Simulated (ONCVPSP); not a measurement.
# Pseudopotential generation for lanthanum: ONCV, PBE, fully relativistic.

ONCVPSP 4.0.1 input, shortened (lines: element, Z, core and valence counts, functional; n l f; lmax; l rc ep ncon nbas qcut; lloc lpopt rc5 dvloc0; l nproj debl; icmod fcfact rcfact), PBE, fully relativistic:

```
  La 57.00   11    2        4      upf
    1    0    2.00
    2    0    2.00
    2    1    6.00
    3    0    2.00
    3    1    6.00
    3    2   10.00
    4    0    2.00
    4    1    6.00
    4    2   10.00
    5    0    2.00
    5    1    6.00
    5    2    1.00
    6    0    2.00
    3
    0    3.50    0.00    4    8    1.60
    1    3.80    0.44    4    9    2.20
    2    2.40    0.00    5    9    3.40
    3    3.80    0.08    4    8    2.50
    4    5    1.85    3.00
    0    1    1.20
    1    2    2.00
    2    1    3.90
    3    3    3.00
    0    0.00    0.00
```

Open shells are filled in proportion to 2j + 1.

All-electron outer shells of the reference configuration (PBE, scalar-relativistic, ld1.x):

```csv
shell,level (eV),outermost node (bohr),outermost maximum (bohr)
6s,-3.68,1.86,3.84
5d,-3.09,0.95,2.21
```

(1) Does the generator finish with these settings?

Results:

(1) No. ONCVPSP 4.0.1 stopped with "ERROR pspot: first pseudo wave function has node, program will stop": the optimised pseudo-wave of the first projector has a node, so the radial equation cannot be inverted for a potential. It happened in the f channel.

The ONCVPSP run behind this lasted 2 s of wall time on one thread (processor not recorded).
